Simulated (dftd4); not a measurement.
CNO, charge -1, singlet, geometry from GFN2-xTB (a state made from the parent by changing its charge); D4 for wb97x (dftd4).

dftd4 was given this input:
```
$ dftd4 mol.xyz --func wb97x --charge -1 --json dftd4.json --noedisp --grad

# file mol.xyz
3

N     -0.00000000    -0.00000000    -1.24096110
C     -0.00000000    -0.00000000    -0.07274307
O      0.00000000     0.00000000     1.14039827
```

Output, abridged:

```
                    ____  _____ _____     ____  _  _
      -------------|  _ \|  ___|_   _|---|  _ \| || |------------
     |             | | | | |_    | | ___ | | | | || |_           |
     |             | |_| |  _|   | ||___|| |_| |__   _|          |
     |             |____/|_|     |_|     |____/   |_|            |
     |             ===================================           |
     |            E. Caldeweyher, S. Ehlert & S. Grimme          |
     |          Mulliken Center for Theoretical Chemistry        |
     |                    University of Bonn                     |
      -----------------------------------------------------------

Rational (Becke-Johnson) damping: wb97x-D4-ATM
---------------------
  s6         1.0000
  s8         0.5093
  s9         1.0000
  a1         0.0662
  a2         5.4487
 alp        16.0000
--------------------

Dispersion energy:      -3.0330924691230E-03 Eh

Gradient norm:           3.4045415350932E-04 Eh/a0
--------------------------------------------------
     #    Z           dE/dx      dE/dy      dE/dz
--------------------------------------------------
     1    7 N     0.000E+00  0.000E+00 -2.435E-04
     2    6 C     0.000E+00  0.000E+00  5.594E-06
     3    8 O     0.000E+00  0.000E+00  2.379E-04
--------------------------------------------------

Virial:
--------------------------------------------------
      component           x          y          z
--------------------------------------------------
          x       0.000E+00  0.000E+00  0.000E+00
          y       0.000E+00  0.000E+00  0.000E+00
          z       0.000E+00  0.000E+00  1.083E-03
--------------------------------------------------

[Info] Dispersion results written to 'dftd4.txt'
[Info] JSON dump of results written to 'dftd4.json'
```
